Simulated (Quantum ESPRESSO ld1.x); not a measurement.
The aim is the polonium ion Po+ in [Hg] 6p3. What will ld1.x (Quantum ESPRESSO 7.5) do with this input?

```
 &input
    zed=84.0,
    iswitch=1,
    rel=1,
    dft='PW',
    config='[Hg] 6p3',
    verbosity='high',
    xmin=-14.0,
    prefix='ld1',
    max_out_wfc=37,
    file_charge='ld1.rho',
 /
```

Answer. Usable despite the warning. The mesh starts very near the nucleus, where rounding noise provokes warnings (final residual 3e-13); the energy differs from the default mesh by -0.0002045 hartree, which is rather the error of the default start.

Output (excerpt):

```
     Program LD1 v.7.5 starts

     Message from routine scf:
     warning: convergence not achieved
     --------------------------- All-electron run ----------------------------

     scalar relativistic calculation

     atomic number is 84.00
     dft =PW   lsd =0 sic =0 latt =0  beta=0.20 tr2=1.0E-14
     Exchange-correlation= PW
                           (   1   4   0   0   0   0   0)
     mesh =2881 r(mesh) = 100.40211 a.u. xmin =-14.00 dx = 0.00800
     1 Ry =  13.60569312 eV, c = 137.03599908

     n l     nl                  e(Ry)          e(Ha)          e(eV)
     1 0     1S 1( 2.00)   -6852.053350216   -3426.026675108 -93226.9351454
     2 0     2S 1( 2.00)   -1237.281445391    -618.640722695 -16834.0716528
     2 1     2P 1( 6.00)   -1055.613717077    -527.806858539 -14362.3562910
     3 0     3S 1( 2.00)    -300.743534977    -150.371767488  -4091.8242456
     3 1     3P 1( 6.00)    -249.048155542    -124.524077771  -3388.4727772
     4 0     4S 1( 2.00)     -70.372301150     -35.186150575   -957.4639338
     4 1     4P 1( 6.00)     -53.439142612     -26.719571306   -727.0765751
     3 2     3D 1(10.00)    -197.928807185     -98.964403592  -2692.9586108
     5 0     5S 1( 2.00)     -13.284704773      -6.642352386   -180.7476164
     5 1     5P 1( 6.00)      -8.444052967      -4.222026484   -114.8871934
     4 2     4D 1(10.00)     -34.353110470     -17.176555235   -467.3978789
     6 0     6S 1( 2.00)      -1.860146757      -0.930073378    -25.3085859
     5 2     5D 1(10.00)      -3.079978816      -1.539989408    -41.9052466
     4 3     4F 1(14.00)     -13.385688565      -6.692844283   -182.1215709
     6 1     6P 1( 3.00)      -0.971517173      -0.485758586    -13.2181645

     final scf error:  2.6E-13 reached in 201 iterations

     Etot =  -44361.314742 Ry,  -22180.657371 Ha, -603566.434911 eV

     Ekin =   50510.962411 Ry,   25255.481205 Ha,  687236.653905 eV
     Encl = -111013.683326 Ry,  -55506.841663 Ha,-1510418.107790 eV
     Eh   =   16923.169866 Ry,    8461.584933 Ha,  230251.455870 eV
     Exc  =    -781.763693 Ry,    -390.881846 Ha,  -10636.436896 eV
```

Run on one thread of a shared host, so times are rough (Intel(R) Xeon(R) Processor @ 2.60GHz): 1.4 s of CPU time, 2.7 s wall, 201 iterations on 2881 mesh points.
